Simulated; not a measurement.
Isolated molecules relaxed with PBE0-D4/def2-TZVP; ΔE leaves out vibrations. CCSD(T)/CBS adds triple-zeta CCSD(T) − MP2 to the extrapolated MP2 energy (def2 sets, frozen cores). DFT in def2-TZVPP. B3LYP here is the variant with VWN-RPA as its local correlation; programs differ in this. For Br outer-core shells are correlated without core-valence functions, which leaves a few kJ/mol of doubt a bond. Scalar relativity is left out up to krypton. Close contacts that the SMILES don't draw, and that count in the energies: Br···B 2.28 Å in `BC(C)Br`.

`[SiH3][SiH]1[SiH2]S1` + `BC(C)Br` → `BC([SiH3])Br` + `C[SiH]1[SiH2]S1`  (redistribution)

```csv
level,ΔE (kJ/mol),difference from CCSD(T)/CBS
PBE-D4,2.1,16.9
ωB97X-V,-18.1,-3.3
ωB97M-V,-22.2,-7.4
B2PLYP,-16.4,-1.6
PBE,2.2,17.0
r2SCAN,-9.0,5.8
B3LYP,-14.6,0.2
MP2/def2-TZVPP,-17.8,-3.0
SCS-MP2/def2-TZVPP,-20.6,-5.8
CCSD/def2-TZVPP,-17.4,-2.6
CCSD(T)/def2-TZVPP,-13.1,1.7
HF/def2-QZVPP,-33.1,-18.3
MP2/def2-QZVPP,-19.2,-4.4
SCS-MP2/def2-QZVPP,-22.1,-7.3
MP2/CBS(def2),-19.6,-4.8
CCSD/CBS(def2),-19.1,-4.3
CCSD(T)/CBS,-14.8,0
```

Largest T1 diagnostic among the species: 0.014.

From PBE to PBE0 (25 % exact exchange), in def2-TZVPP and without D4, ΔE moves by −5.9 kJ/mol. In def2-TZVPP, CCSD(T) changes the Hartree–Fock value by +19.1 kJ/mol (the triples alone add +4.3 kJ/mol) and MP2 changes it by +14.3 kJ/mol.

CCSD(T)/CBS has its own doubt, a few kJ/mol and more with outer-core shells, so smaller differences from it don't rank the levels.

Wall-clock times of runs on species here (10 atoms): PBE-D4/def2-TZVPP single point (4 runs), 2.4 to 4.9 s each; wB97M-V/def2-TZVPP single point (4 runs), 11 to 25 s each; MP2/def2-QZVPP single point (4 runs), 21 to 36 s each; CCSD(T)/def2-TZVPP single point (4 runs), 2 to 9.3 min each. They ran on 2 to 4 threads of Arm Neoverse V1. The hosts were shared, and the program was a development build.
